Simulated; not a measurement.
Born–Oppenheimer molecular dynamics of CH$_{5}$FOSiTe (10 atoms, charge 0, multiplicity 1). It starts at the highest image of a converged band. Of that band: Neighbouring images differ by up to 1.2 eV, so the band resolves the path poorly. A vibrational analysis at the climbing image gives one clearly imaginary mode, 1310i cm⁻¹: a first-order saddle point.

Theory: RKS BLYP-D4/def2-SVP.

```
ensemble                      : NVE (velocity Verlet)
time step                     : 0.5 fs
steps asked                   : 200
starting velocities drawn for : 300 K
seed                          : 4894
```

First frame:

```xyz
10
Properties=species:S:1:pos:R:3
C -1.554 -0.288 0.834
Te -0.108 1.282 1.460
Si 1.003 1.061 -0.849
O 1.769 -0.718 -0.786
F -0.243 0.713 -1.879
H -0.986 -1.141 0.426
H -2.222 0.141 0.070
H -2.114 -0.586 1.738
H 2.468 0.382 -1.148
H 2.070 -0.895 0.137
```

Problem. How far do the bonds stretch over the last three quarters of this one trajectory? (Pairs bonded in most of those frames.)

Solution. 
```json
{"bond": "C1–Te2", "mean (Å)": "2.220", "spread (Å)": "0.031", "shortest": "2.17", "longest": "2.26"}
{"bond": "C1–H6", "mean (Å)": "1.104", "spread (Å)": "0.006", "shortest": "1.09", "longest": "1.12"}
{"bond": "C1–H7", "mean (Å)": "1.107", "spread (Å)": "0.030", "shortest": "1.06", "longest": "1.15"}
{"bond": "C1–H8", "mean (Å)": "1.108", "spread (Å)": "0.037", "shortest": "1.05", "longest": "1.16"}
{"bond": "Te2–Si3", "mean (Å)": "2.850", "spread (Å)": "0.114", "shortest": "2.63", "longest": "2.98"}
{"bond": "Si3–F5", "mean (Å)": "1.688", "spread (Å)": "0.023", "shortest": "1.65", "longest": "1.72"}
{"bond": "O4–H9", "mean (Å)": "0.991", "spread (Å)": "0.032", "shortest": "0.94", "longest": "1.06"}
{"bond": "O4–H10", "mean (Å)": "0.988", "spread (Å)": "0.028", "shortest": "0.93", "longest": "1.03"}
```

Mean temperature of the second half: 716 K. The conserved energy stayed within 0.23 meV per atom of its start (net change 0.2 meV per atom), so the integration is sound. The system heated up, since it started high on the potential surface and ran downhill. A run of 0.1 ps of so small a system gives no equilibrium averages. The orbitals stay closed-shell, which can raise the energy where a bond breaks towards radicals; this wasn't checked here.

Time of the run: 6.4 min on 2 threads of Arm Neoverse V2, with other jobs on the host, peak memory 0.14 GiB.
